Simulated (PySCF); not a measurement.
Record of a relaxation.

Species: trans-PdH(PF3)2Me, CH4F6P2Pd (singlet state).
Bonds: Pd1–P3, Pd1–C7, Pd1–P11, P3–F4, P3–F5, P3–F6, P11–F12, P11–F13, P11–F14. Hydrogens: H2 on Pd1; H8, H9, H10 on C7.

Computed by this run: PBE0-D3(BJ)/def2-SVP geometry optimisation, gas phase, def2 core potentials past Kr in PySCF 2.14.0; density fitting, grid level 1; the optimiser is geomeTRIC in internal coordinates, started from a GFN2-xTB structure with every atom displaced at random (about 0.03 Å). The frame can shift and turn from step to step; on so coarse a grid that alone can change the energy by a few meV, and forces under 0.02 eV/Å are noise.

Step 0: E = -39422.1484 eV, largest atomic force 4.372 eV/Å
```
atom  x, y, z in Å  |  force x, y, z in eV/Å
Pd1     0.732   -0.050    0.164   -2.185   1.901  -0.560
H2      2.212    0.109    0.489    1.347  -0.014   0.325
P3      0.456    2.177    0.068    3.704   2.209  -0.718
F4      1.542    3.046   -0.868   -1.851  -1.666   0.918
F5      0.800    3.005    1.368   -0.131  -0.451   0.548
F6     -0.816    2.997   -0.282   -0.933  -0.161  -0.573
C7     -1.358   -0.118   -0.323   -0.537   0.909   1.846
H8     -1.804   -1.087   -0.334   -0.513  -1.080   0.003
H9     -1.536    0.315   -1.276    0.007   0.537  -1.454
H10    -1.983    0.502    0.396    0.720  -0.617  -0.419
P11     0.520   -2.134    0.186    0.316  -3.265  -0.878
F12     1.752   -3.133    0.446   -0.703   0.541  -0.207
F13    -0.041   -2.840   -1.169    0.657   0.788   1.132
F14    -0.495   -2.835    1.178    0.102   0.371   0.038
```

Step 1: E = -39422.7438 eV, largest atomic force 1.720 eV/Å
```
atom  x, y, z in Å  |  force x, y, z in eV/Å
Pd1     0.647    0.018    0.140   -0.905   0.933  -0.183
H2      2.199    0.205    0.483    0.099  -0.057   0.034
P3      0.566    2.253    0.089    1.679   0.234  -0.286
F4      1.628    3.000   -0.868   -0.905  -0.546   0.635
F5      0.919    2.985    1.446   -0.149  -0.092  -0.161
F6     -0.709    3.078   -0.298   -0.322   0.098  -0.131
C7     -1.462   -0.179   -0.338   -0.071   0.110   0.175
H8     -1.872   -1.197   -0.335   -0.032  -0.053  -0.050
H9     -1.649    0.246   -1.335    0.158  -0.018  -0.091
H10    -2.074    0.398    0.379    0.220  -0.023   0.050
P11     0.520   -2.128    0.186    0.113  -1.213  -0.445
F12     1.762   -3.085    0.448   -0.269   0.210  -0.028
F13    -0.005   -2.830   -1.147    0.289   0.286   0.391
F14    -0.488   -2.808    1.194    0.093   0.134   0.090
```

Step 2: E = -39422.8400 eV, largest atomic force 0.671 eV/Å
```
atom  x, y, z in Å  |  force x, y, z in eV/Å
Pd1     0.586    0.030    0.124   -0.167   0.047   0.025
H2      2.159    0.136    0.477   -0.030   0.070  -0.014
P3      0.588    2.240    0.085   -0.041  -0.570   0.352
F4      1.605    2.951   -0.865    0.349   0.302  -0.285
F5      0.919    2.965    1.445   -0.021   0.081  -0.059
F6     -0.698    3.057   -0.319   -0.131   0.087   0.002
C7     -1.493   -0.133   -0.339    0.000  -0.056  -0.227
H8     -1.938   -1.142   -0.347    0.076   0.096  -0.004
H9     -1.638    0.305   -1.343   -0.015  -0.051   0.151
H10    -2.050    0.462    0.395   -0.087   0.091   0.066
P11     0.534   -2.155    0.183    0.094  -0.057   0.022
F12     1.797   -3.058    0.466    0.055   0.014   0.049
F13     0.059   -2.873   -1.137   -0.068  -0.057  -0.078
F14    -0.447   -2.829    1.218   -0.015   0.004   0.000
```

Step 3: E = -39422.8537 eV, largest atomic force 0.254 eV/Å
```
atom  x, y, z in Å  |  force x, y, z in eV/Å
Pd1     0.561    0.033    0.120   -0.090   0.027   0.009
H2      2.130    0.186    0.471    0.001   0.007  -0.004
P3      0.617    2.235    0.085   -0.062  -0.225   0.099
F4      1.650    2.942   -0.865    0.101   0.077  -0.056
F5      0.951    2.963    1.443    0.035   0.022  -0.028
F6     -0.659    3.075   -0.316   -0.056   0.057  -0.025
C7     -1.516   -0.144   -0.342    0.022   0.044  -0.053
H8     -1.949   -1.155   -0.350    0.022   0.025   0.005
H9     -1.667    0.290   -1.345   -0.015   0.000   0.047
H10    -2.081    0.451    0.392   -0.012   0.015  -0.008
P11     0.529   -2.158    0.182    0.057   0.006   0.030
F12     1.803   -3.041    0.479    0.030  -0.003   0.017
F13     0.059   -2.888   -1.133   -0.024  -0.044  -0.027
F14    -0.447   -2.832    1.221   -0.008  -0.008  -0.006
```

Step 4: E = -39422.8583 eV, largest atomic force 0.098 eV/Å
```
atom  x, y, z in Å  |  force x, y, z in eV/Å
Pd1     0.544    0.025    0.119   -0.045  -0.073  -0.004
H2      2.115    0.168    0.470   -0.007   0.005  -0.003
P3      0.622    2.219    0.078    0.005   0.077  -0.060
F4      1.667    2.921   -0.874   -0.054  -0.051   0.047
F5      0.966    2.954    1.429    0.023  -0.005   0.004
F6     -0.648    3.072   -0.326    0.035  -0.011  -0.003
C7     -1.533   -0.117   -0.347    0.029   0.068   0.025
H8     -1.977   -1.121   -0.356    0.017  -0.025   0.010
H9     -1.680    0.324   -1.345   -0.016   0.019  -0.017
H10    -2.090    0.486    0.389    0.000  -0.010  -0.020
P11     0.535   -2.171    0.191    0.024  -0.002   0.016
F12     1.822   -3.032    0.500   -0.007   0.020  -0.003
F13     0.074   -2.921   -1.118    0.004  -0.008   0.007
F14    -0.435   -2.849    1.233   -0.008  -0.004   0.001
```

Step 5: E = -39422.8601 eV, largest atomic force 0.148 eV/Å
```
atom  x, y, z in Å  |  force x, y, z in eV/Å
Pd1     0.526    0.020    0.116    0.002  -0.087  -0.005
H2      2.097    0.162    0.467    0.008  -0.004   0.005
P3      0.632    2.209    0.070   -0.025   0.127  -0.071
F4      1.686    2.893   -0.885   -0.040  -0.049   0.025
F5      0.991    2.947    1.415    0.008  -0.012   0.012
F6     -0.625    3.080   -0.338    0.053  -0.027   0.017
C7     -1.546   -0.099   -0.351    0.011   0.039   0.025
H8     -1.991   -1.103   -0.359   -0.002  -0.018   0.001
H9     -1.694    0.344   -1.348   -0.009   0.009  -0.024
H10    -2.101    0.506    0.383   -0.004  -0.011  -0.007
P11     0.532   -2.179    0.202    0.003   0.033   0.013
F12     1.829   -3.020    0.521   -0.012   0.009  -0.002
F13     0.079   -2.947   -1.099    0.009  -0.001   0.008
F14    -0.433   -2.857    1.249   -0.002  -0.007   0.004
```

Step 6: E = -39422.8608 eV, largest atomic force 0.089 eV/Å
```
atom  x, y, z in Å  |  force x, y, z in eV/Å
Pd1     0.512    0.014    0.115    0.013  -0.050  -0.007
H2      2.085    0.145    0.466    0.004  -0.006   0.006
P3      0.642    2.202    0.056   -0.015   0.078  -0.040
F4      1.703    2.863   -0.906   -0.016  -0.021   0.000
F5      1.019    2.940    1.397   -0.001  -0.008   0.006
F6     -0.602    3.091   -0.353    0.033  -0.021   0.017
C7     -1.559   -0.080   -0.357   -0.002   0.006   0.015
H8     -2.006   -1.084   -0.364   -0.007  -0.006  -0.006
H9     -1.705    0.363   -1.354    0.004  -0.001  -0.013
H10    -2.113    0.527    0.376    0.002  -0.008   0.002
P11     0.527   -2.184    0.220   -0.018   0.035   0.005
F12     1.831   -3.009    0.547   -0.007   0.001   0.004
F13     0.080   -2.970   -1.072    0.008   0.005   0.006
F14    -0.434   -2.861    1.273    0.002  -0.004   0.006
```

Step 7: E = -39422.8608 eV, largest atomic force 0.029 eV/Å
```
atom  x, y, z in Å  |  force x, y, z in eV/Å
Pd1     0.504    0.010    0.113    0.018  -0.001  -0.006
H2      2.078    0.133    0.467    0.000  -0.004   0.005
P3      0.652    2.200    0.041    0.002   0.002  -0.002
F4      1.715    2.841   -0.929    0.005   0.005  -0.014
F5      1.043    2.938    1.377   -0.001  -0.001  -0.004
F6     -0.583    3.100   -0.365   -0.001  -0.001   0.007
C7     -1.565   -0.072   -0.362   -0.011  -0.021  -0.002
H8     -2.014   -1.075   -0.369   -0.008   0.005  -0.008
H9     -1.709    0.370   -1.361    0.009  -0.005   0.001
H10    -2.120    0.537    0.369    0.004   0.000   0.007
P11     0.519   -2.185    0.239   -0.021   0.020   0.003
F12     1.826   -3.002    0.572    0.000  -0.005   0.009
F13     0.074   -2.984   -1.047    0.003   0.005   0.003
F14    -0.439   -2.856    1.298    0.002   0.001   0.002
```

Q: Summarise the path.

A: The energy falls by 16.43 kcal/mol from step 0 to step 7; nine tenths of that is first reached at step 2. It falls at every step. The largest force goes from 4.372 to 0.029 eV/Å. Among the bonds Pd1–P11 changes most, from 2.095 to 2.199 Å; the atoms move by 0.186 Å rms after alignment.

Q: Follow the three bonds and two angles with the largest change from start to end.

A: 
```json
{"step": "0", "E above end (kcal/mol)": "16.43", "largest force (eV/Å)": "4.372", "Pd1–P11 (Å)": "2.095", "P3–F4 (Å)": "1.677", "Pd1–H2 (Å)": "1.524", "P3–Pd1–C7 (°)": "84.4", "H2–Pd1–P3 (°)": "91.4"}
{"step": "1", "E above end (kcal/mol)": "2.70", "largest force (eV/Å)": "1.720", "Pd1–P11 (Å)": "2.150", "P3–F4 (Å)": "1.613", "Pd1–H2 (Å)": "1.601", "P3–Pd1–C7 (°)": "92.9", "H2–Pd1–P3 (°)": "85.6"}
{"step": "2", "E above end (kcal/mol)": "0.48", "largest force (eV/Å)": "0.671", "Pd1–P11 (Å)": "2.186", "P3–F4 (Å)": "1.562", "Pd1–H2 (Å)": "1.615", "P3–Pd1–C7 (°)": "94.2", "H2–Pd1–P3 (°)": "86.4"}
{"step": "3", "E above end (kcal/mol)": "0.17", "largest force (eV/Å)": "0.254", "Pd1–P11 (Å)": "2.192", "P3–F4 (Å)": "1.572", "Pd1–H2 (Å)": "1.615", "P3–Pd1–C7 (°)": "96.0", "H2–Pd1–P3 (°)": "83.4"}
{"step": "4", "E above end (kcal/mol)": "0.06", "largest force (eV/Å)": "0.098", "Pd1–P11 (Å)": "2.198", "P3–F4 (Å)": "1.578", "Pd1–H2 (Å)": "1.616", "P3–Pd1–C7 (°)": "95.6", "H2–Pd1–P3 (°)": "83.2"}
{"step": "5", "E above end (kcal/mol)": "0.02", "largest force (eV/Å)": "0.148", "Pd1–P11 (Å)": "2.201", "P3–F4 (Å)": "1.578", "Pd1–H2 (Å)": "1.617", "P3–Pd1–C7 (°)": "95.7", "H2–Pd1–P3 (°)": "82.5"}
{"step": "6", "E above end (kcal/mol)": "0.00", "largest force (eV/Å)": "0.089", "Pd1–P11 (Å)": "2.201", "P3–F4 (Å)": "1.577", "Pd1–H2 (Å)": "1.617", "P3–Pd1–C7 (°)": "95.5", "H2–Pd1–P3 (°)": "82.4"}
{"step": "7", "E above end (kcal/mol)": "0.00", "largest force (eV/Å)": "0.029", "Pd1–P11 (Å)": "2.199", "P3–F4 (Å)": "1.576", "Pd1–H2 (Å)": "1.618", "P3–Pd1–C7 (°)": "95.5", "H2–Pd1–P3 (°)": "82.3"}
```

What follows is the cost of the whole optimisation. On an AMD EPYC 9R45 with one thread, no GPU, on a shared host, this took 92 s wall and 0.95 GiB of memory at its peak.
